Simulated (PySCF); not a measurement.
Does the answer move with the share of exact exchange?

C₃H₆GeO.
Numbering: `[CH2:1]=[CH:2][GeH2:3][CH:4]=[O:5]` (hydrogens: H6, H7 on C1; H8 on C2; H9, H10 on Ge3; H11 on C4)

Structure used (PBE0-D3(BJ)/def2-SVP), in Å, numbered top down from 1:
```
atom  x, y, z in Å
C1    -1.8946   -0.2639    0.9076
C2    -1.1726   -0.0546   -0.1973
Ge3    0.6440   -0.6935   -0.4218
C4     1.8637    0.8976   -0.3722
O5     2.3585    1.3662   -1.3613
H6    -1.5070   -0.8415    1.7542
H7    -2.9121    0.1286    1.0170
H8    -1.6109    0.5300   -1.0157
H9     0.8398   -1.3919   -1.7761
H10    0.9814   -1.6265    0.7589
H11    2.0504    1.3679    0.6352
```

PySCF, pcSseg-2 basis, density fitting, gas phase, PBE0-D3(BJ)/def2-SVP geometry. One functional is left out:

| functional | exact exchange (%) | HOMO energy (eV) | LUMO energy (eV) | dipole moment (D) |
| --- | --- | --- | --- | --- |
| B97-D | 0 | -5.57 | -2.61 | 2.409 |
| BLYP | 0 | -5.47 | -2.58 | 2.404 |
| BP86 | 0 | -5.67 | -2.79 | 2.377 |
| LDA | 0 | -5.70 | -2.98 | 2.415 |
| OPBE | 0 | -5.51 | -2.60 | 2.309 |
| PBE | 0 | -5.56 | -2.72 | 2.358 |
| B97-2 | 21 | -6.65 | -1.64 | 2.586 |
| PBE0 | 25 | -6.90 | -1.58 | 2.600 |
| mPW1PW91 | 25 | -6.93 | -1.58 | 2.610 |
| BHandHLYP | 50 | -8.19 | -0.39 | 2.863 |

Task: Predict the row of B3LYP (20 % exact exchange) by straight lines through the other rows, and check it.

Result: 
```
         property   line  computed  computed − line  B97-2 (21 %), for comparison
 HOMO energy (eV)  -6.63     -6.70            -0.07                         -6.65
 LUMO energy (eV)  -1.78     -1.83            -0.05                         -1.64
dipole moment (D)  2.569     2.604           +0.035                         2.586
```

Task: Which of these properties follows the share of exact exchange most closely, and which least?

Result: Most closely the HOMO energy, least the dipole moment; the correlations over the tabulated rows are HOMO energy -0.997, LUMO energy 0.989, dipole moment 0.983. The HOMO energy moves by -0.524 eV for every 10 %. Functionals with the same share still differ in their other parts: at 0 % BLYP and LDA differ by 0.23 eV in it.

Time and hardware: 11 timed runs behind this (inputs of 11 atoms) took 39 to 57 s of wall time each (median 47 s), on one thread of Arm Neoverse V1. Among them: PBE0/pcSseg-2 NMR shielding, 39 s; B97-2/pcSseg-2 NMR shielding, 40 s; B3LYP/pcSseg-2 NMR shielding, 40 s; B97-D/pcSseg-2 NMR shielding, 52 s; BLYP/pcSseg-2 NMR shielding, 54 s; BP86/pcSseg-2 NMR shielding, 57 s. Each time covers all that its run computed. The hosts were shared, so the times are rough.
